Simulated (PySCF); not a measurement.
## Electron correlation in At⁷⁴⁺ (astatine, charge +74)

[Ne] 3s1, 2S determinant. All numbers are calculated (PySCF 2.14, the spin-free X2C one-electron Hamiltonian (Gaussian nucleus), in an even-tempered Gaussian basis (17 s from 25 bohr⁻², ratio 2.5; 12 p from 32 bohr⁻², ratio 2.5; 4 d from 120 bohr⁻², ratio 2.7; 4 f from 170 bohr⁻², ratio 2.7)). Frozen: 1s2; 9 electrons correlated; the 17 highest virtual orbitals of each spin left out.

```tsv
level	correlation energy (mhartree)
CCSD	-373.00
(T)	-0.04
CCSD(T)	-373.04
```

Diagnostics: T1 = 2.8e-05, D1 = 0.0001, largest double amplitude 0.001.

Cost of the coupled-cluster step: about 26 core-seconds, for 9 correlated electrons.

At this charge the one-electron X2C treatment keeps the bare 1/r₁₂, with no two-electron picture change or Breit term. The effect here is smaller than on the frozen 1s shell; and a scalar Hamiltonian misses the large spin-orbit splitting of the p shells, which matters for ns² → np² pairs.
